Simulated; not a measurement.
The numbers below are computed, except where a source is named.
Ionisation of neutral radon, [Rn], to Rn+, [Hg] 6p5, under several functionals. Non-relativistic Kohn-Sham, spin-unpolarised, spherical densities, point nucleus; a radial shooting solver on a logarithmic mesh with Libxc functionals.

functional                                        E(Rn) (hartree)  Exc (hartree)  IE (eV)  -e(HOMO) (eV)  <r> HOMO (bohr)  IE error (eV)
Wu-Cohen GGA                                          -21869.5613      -390.1947   11.817          7.841            2.526         +1.068
BP86                                                  -21872.7881      -393.4429   11.899          7.931            2.530         +1.151
RPBE                                                  -21871.0025      -391.6464   11.761          7.798            2.533         +1.012
BLYP                                                  -21871.4745      -392.1062   11.591          7.631            2.542         +0.843
LDA (Slater exchange, Perdew-Zunger correlation)      -21861.3217      -381.8899   11.958          7.982            2.528         +1.210
LDA (Slater exchange, Perdew-Wang correlation)        -21861.3113      -381.8792   11.953          7.977            2.528         +1.205
exchange-only r2SCAN                                  -21865.8815      -386.5060   11.266          7.352            2.547         +0.518
AM05                                                  -21861.4999      -382.0757   11.780          7.805            2.525         +1.031
exchange-only B88                                     -21866.8069      -387.4026   10.807          6.884            2.559         +0.058

NIST Atomic Spectra Database: 10.749 eV (measured). Closest: exchange-only B88. The Delta-SCF values span 1.15 eV, the total energies 11.48 hartree. The highest occupied level is 6p. Relativity is left out here, which matters for elements this heavy. Spin polarisation and multiplet splitting are left out, so open shells lie too high by an amount that depends on their filling.

Beside tabulated values, note that spin-unpolarised runs miss the spin-polarisation part of the exchange energy of open shells.

Cost: 18 timed runs behind this took 0.12 to 0.2 s of wall time each (median 0.15 s), on one thread (processor not recorded).
